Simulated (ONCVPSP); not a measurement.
Building the ONCV potential for samarium (Sm) (PW91, scalar-relativistic).

ONCVPSP 4.0.1 was run on this input:

```
# ATOM AND REFERENCE CONFIGURATION
# atsym  z   nc   nv     iexc    psfile
  Sm 62.00    9    4  -109134      upf
#
#   n    l    f
    1    0    2.00
    2    0    2.00
    2    1    6.00
    3    0    2.00
    3    1    6.00
    3    2   10.00
    4    0    2.00
    4    1    6.00
    4    2   10.00
    4    3    6.00
    5    0    2.00
    5    1    6.00
    6    0    2.00
#
# PSEUDOPOTENTIAL AND OPTIMIZATION
# lmax
    3
#
#   l,   rc,      ep,       ncon, nbas, qcut
    0    2.50    0.00    4    8    4.00
    1    1.70    0.00    4    8    4.80
    2    2.35    0.28    4    8    3.90
    3    1.60    0.00    4    8   11.80
#
# LOCAL POTENTIAL
# lloc, lpopt,  rc(5),   dvloc0
    4    5    1.15    6.00
#
# VANDERBILT-KLEINMAN-BYLANDER PROJECTORs
# l, nproj, debl
    0    2    1.30
    1    2    1.80
    2    3    2.90
    3    3    3.90
#
# MODEL CORE CHARGE
# icmod, fcfact, rcfact
    1    0.30    0.00
#
# LOG DERIVATIVE ANALYSIS
# epsh1, epsh2, depsh
   -3.00    5.00    0.02
#
# OUTPUT GRID
# rlmax, drl
    6.00    0.01
#
# TEST CONFIGURATIONS
# ncnf
    4
# nvcnf
#   n    l    f
    4
    4    3    6.00
    5    0    2.00
    5    1    6.00
    6    0    1.00
#
    4
    4    3    6.00
    5    0    2.00
    5    1    6.00
    6    0    0.00
#
    4
    4    3    5.00
    5    0    2.00
    5    1    6.00
    6    0    0.00
#
    5
    4    3    6.00
    5    0    2.00
    5    1    6.00
    6    0    1.00
    5    2    1.00
#
```

Command:

```bash
oncvpsp.x < Sm.dat > Sm.out
```

The program printed (shortened: citation, most of the input echo, consistency checks and plot data are left out):

```
[... start of the log left out ...]
    Total energies and differences
      AE_ref= -1.04284603D+04  AE_tst= -1.04282399D+04  dif=  2.20D-01
      PS_ref= -8.02696015D+01  PS_tst= -8.00497368D+01  dif=  2.20D-01
      PSP excitation error=  5.19D-04

Test configuration 2

   n   l     f        eae           eps        diff
   1   0  2.0000-1716.12965986
   2   0  2.0000 -280.84278208
   2   1  6.0000 -250.57560337
   3   0  2.0000  -61.90819509
   3   1  6.0000  -52.44777456
   3   2 10.0000  -39.64110193
   4   0  2.0000  -12.69013529
   4   1  6.0000   -9.58188555
   4   2 10.0000   -5.22234747
   4   3  6.0000   -0.58071004   -0.58315533   -2.45D-03
   5   0  2.0000   -2.08487148   -2.08437422    4.97D-04
   5   1  6.0000   -1.34513360   -1.34455661    5.77D-04

    Total energies and differences
      AE_ref= -1.04284603D+04  AE_tst= -1.04278310D+04  dif=  6.29D-01
      PS_ref= -8.02696015D+01  PS_tst= -7.96408234D+01  dif=  6.29D-01
      PSP excitation error=  4.75D-04

Test configuration 3

psatom: WARNING lschvkbb convergence error n,l,iter=   4   3   3
ea(ii),et,emin,emax -9.285223E-02 -1.021375E-01 -1.021375E-01 -1.021375E-01
run_config: WARNING for fully non-local PS atom, stg. 1
 WARNING no output for configuration 4

Test configuration 4

sratom123: lschfb convergence ERROR n,l,iter=   4   3   4
```

The run stopped because the all-electron bound-state solver failed for one shell.

The run took about 6.1 s on one core of a shared server CPU.
